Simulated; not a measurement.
A structure relaxed at PBE-D4/def2-SVP, charge 0, singlet:

Cartesian coordinates in Å:
```
C 1.571 -5.490 5.043
N 0.739 -4.293 5.159
C 0.099 -4.051 6.452
C 0.588 -3.462 4.153
C 0.444 -2.670 3.193
C 0.294 -1.823 2.171
C 0.153 -1.023 1.206
C 0.006 -0.180 0.191
C -0.133 0.624 -0.776
C -0.277 1.467 -1.788
C -0.414 2.272 -2.754
C -0.555 3.117 -3.766
C -0.689 3.924 -4.730
C -0.829 4.772 -5.743
C -0.961 5.577 -6.703
C -1.100 6.431 -7.721
C -1.230 7.230 -8.674
C -1.371 8.098 -9.709
N -1.494 8.856 -10.612
H 2.412 -5.450 5.770
H 1.982 -5.557 4.020
H 0.969 -6.401 5.252
H -0.565 -4.901 6.719
H 0.865 -3.938 7.249
H -0.504 -3.127 6.399
```

(1) Give its formula, name or SMILES.

(2) Summarise the bond lengths by kind (pairs closer than 1.2 times the sum of covalent radii, bridged metal pairs left out).

Results:

(1) `CN(C)C#CC#CC#CC#CC#CC#CC#CC#N`.

(2) 14 × C–C 1.25 to 1.36 Å; 4 × C–N 1.18 to 1.46 Å; 6 × C–H 1.10 to 1.11 Å.

Timing: the PBE-D4/def2-SVP relaxation behind this (25 atoms in its input) took 39 s (wall time) on 8 threads of Arm Neoverse V1. The host was shared, so the time is rough. The program was a development build.
